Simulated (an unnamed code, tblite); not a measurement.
Species of one formula, C₂H₃AgClN (singlet), each relaxed with r2SCAN-D4/def2-SVP in the unnamed code.

In the def2 sets Ag takes a core potential, while STO-3G treats all electrons; there is no spin–orbit coupling. The xTB rows come from tblite. B3LYP takes the VWN-RPA correlation. Correlated methods freeze 8 core orbitals; core or outer-core shells of Ag are correlated, in sets that lack core-valence functions.

A: At CCSD(T)/def2-SVP, MP2/def2-TZVP the test of the restricted singlet for broken spin symmetry was undecided. B: At CCSD(T)/def2-SVP, MP2/def2-TZVP the test of the restricted singlet for broken spin symmetry was undecided.

Other spin states weren't relaxed.

A: Ag(CNMe)Cl (C₂H₃AgClN)

| atom | x (Å) | y (Å) | z (Å) |
| --- | --- | --- | --- |
| Ag1 | -1.601 | -1.029 | -2.028 |
| C2 | -0.457 | -0.295 | -0.580 |
| C3 | 1.028 | 0.660 | 1.301 |
| Cl4 | -2.914 | -1.869 | -3.687 |
| N5 | 0.215 | 0.141 | 0.274 |
| H6 | 0.702 | 0.259 | 2.273 |
| H7 | 0.951 | 1.757 | 1.320 |
| H8 | 2.076 | 0.375 | 1.127 |

B: Ag(NCMe)Cl (C₂H₃AgClN)

```xyz
8

Ag   -1.953    1.048   -1.776
C     0.250   -0.136    0.230
C     1.246   -0.669    1.134
Cl   -3.511    1.888   -3.201
N    -0.548    0.292   -0.494
H     1.397    0.021    1.977
H     2.202   -0.801    0.605
H     0.917   -1.644    1.524
```

Estimate which lies lowest at each level, and how far above it the others are (kJ/mol).


```json
{"level": "GFN1-xTB", "A": "114.3", "B": "0.0"}
{"level": "GFN2-xTB", "A": "54.5", "B": "0.0"}
{"level": "HF/STO-3G", "A": "29.0", "B": "0.0"}
{"level": "HF/def2-SVP", "A": "67.3", "B": "0.0"}
{"level": "HF/def2-TZVP", "A": "68.1", "B": "0.0"}
{"level": "PBE-D4/def2-SVP", "A": "45.6", "B": "0.0"}
{"level": "PBE-D4/def2-TZVP", "A": "46.3", "B": "0.0"}
{"level": "revPBE-D4/def2-TZVP", "A": "47.5", "B": "0.0"}
{"level": "r2SCAN-D4/def2-TZVP", "A": "48.2", "B": "0.0"}
{"level": "B97M-V/def2-TZVP", "A": "58.4", "B": "0.0"}
{"level": "B3LYP-D4/def2-TZVP", "A": "53.1", "B": "0.0"}
{"level": "PBE0-D4/def2-SVP", "A": "50.1", "B": "0.0"}
{"level": "PBE0-D4/def2-TZVP", "A": "50.6", "B": "0.0"}
{"level": "MP2/def2-SVP", "A": "57.4", "B": "0.0"}
{"level": "MP2/def2-TZVP", "A": "51.5", "B": "0.0"}
{"level": "CCSD/def2-SVP", "A": "57.8", "B": "0.0"}
{"level": "CCSD(T)/def2-SVP", "A": "54.6", "B": "0.0"}
```
Point groups (tolerance 0.1 Å): A not assigned, B not assigned.

Run times (inputs of 8 atoms), wall time, on Intel Xeon 6975P-C. For example: PBE0-D4/def2-SVP single point in the unnamed code (2 runs), 1.4 s each on 2 threads; PBE-D4/def2-TZVP single point in the unnamed code (2 runs), 1.9 to 2 s each on 2 threads; B3LYP-D4/def2-TZVP single point in the unnamed code (2 runs), 2.1 s each on 2 threads; r2SCAN-D4/def2-TZVP single point in the unnamed code (2 runs), 2.8 to 3 s each on 2 threads; CCSD(T)/def2-SVP single point in the unnamed code (2 runs), 10 to 11 s each on 2 threads. Each time covers all that its run computed. The hosts were shared, and the unnamed code was a development build.
